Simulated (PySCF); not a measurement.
**Broadened absorption spectrum of Au(CO)Cl**

Au(CO)Cl, CAuClO (singlet state).
Bonds: Au1–C2, Au1–Cl4, C2–O3.

Level of theory: TDDFT CAM-B3LYP/def2-SVPD, vertical, gas phase, core orbitals frozen in the response, def2 core potentials past Kr in PySCF. Geometry: PBE0-D3(BJ)/def2-SVP; no solvent, vibrations or thermal averaging. Spin–orbit coupling is left out.

Computed states:

```json
{"state": "S1", "E (eV)": "5.07", "f": "0.0000"}
{"state": "S2", "E (eV)": "5.14", "f": "0.0000"}
{"state": "S3", "E (eV)": "5.14", "f": "0.0000"}
{"state": "S4", "E (eV)": "5.41", "f": "0.038"}
{"state": "S5", "E (eV)": "5.41", "f": "0.038"}
{"state": "S6", "E (eV)": "5.99", "f": "0.302"}
{"state": "S7", "E (eV)": "6.21", "f": "0.0000"}
{"state": "S8", "E (eV)": "6.21", "f": "0.0000"}
{"state": "S9", "E (eV)": "6.40", "f": "0.014"}
{"state": "S10", "E (eV)": "6.40", "f": "0.014"}
```

Each state is given a Gaussian of 0.3 eV full width at half maximum, with ε(max) = 2.175×10⁸ f / Δν̃ (Δν̃ the width in cm⁻¹). The width is an assumption, not a result. The curve ends short of the highest state used, and states not computed would add to its high-energy end.

Question: Give the broadened spectrum and its maxima.

Answer: 
| λ (nm) | ε (L mol⁻¹ cm⁻¹) |
| --- | --- |
| 213.7 | 8752 |
| 215.3 | 5095 |
| 216.8 | 3014 |
| 218.4 | 2026 |
| 220.0 | 2006 |
| 221.5 | 2616 |
| 223.1 | 3686 |
| 224.7 | 4919 |
| 226.2 | 5959 |
| 227.8 | 6689 |
| 229.4 | 6861 |
| 230.9 | 6491 |
| 232.5 | 5641 |
| 234.1 | 4524 |
| 235.6 | 3429 |
| 237.2 | 2374 |
| 238.8 | 1531 |
| 240.3 | 954 |
| 241.9 | 540 |
| 243.5 | 287 |
| 245.0 | 151 |
| 246.6 | 71 |
| 248.2 | 32 |
| 249.7 | 14 |
| 251.3 | 6 |
| 252.8 | 2 |
| 254.4 | 1 |
| 256.0 | 0 |
| 257.5 | 0 |
| 259.1 | 0 |
| 260.7 | 0 |
| 262.2 | 0 |
| 263.8 | 0 |
| 265.4 | 0 |
| 266.9 | 0 |
| 268.5 | 0 |

Maxima: 229 nm (5.41 eV), ε about 6900, made up of S4 (50%) and S5 (50%) (ε in L mol⁻¹ cm⁻¹; maxima over ε = 5, shares over 10%). At its high-energy end, 5.80 eV, the curve is still rising (ε about 8600, from S6).

Question: Does any computed singlet lie in the visible range?

Answer: No computed singlet lies in the visible range (380 to 750 nm); the lowest, at 245 nm, stands 1.80 eV above its violet end (3.26 eV).

Question: Coming from long wavelengths, where does ε first pass 100 L mol⁻¹ cm⁻¹?

Answer: At about 246 nm (5.04 eV), 0.03 eV below S1.

Question: What would ε be at 5.41 eV, the highest of these maxima, with half the width (0.15 eV)?

Answer: About 13700 L mol⁻¹ cm⁻¹ against 6870, a factor of about 2.00; a lone state at its own centre would give exactly 2.

The TDDFT CAM-B3LYP/def2-SVPD run behind this (4 atoms in its input) took 8.4 s of wall time on one thread (processor not recorded).
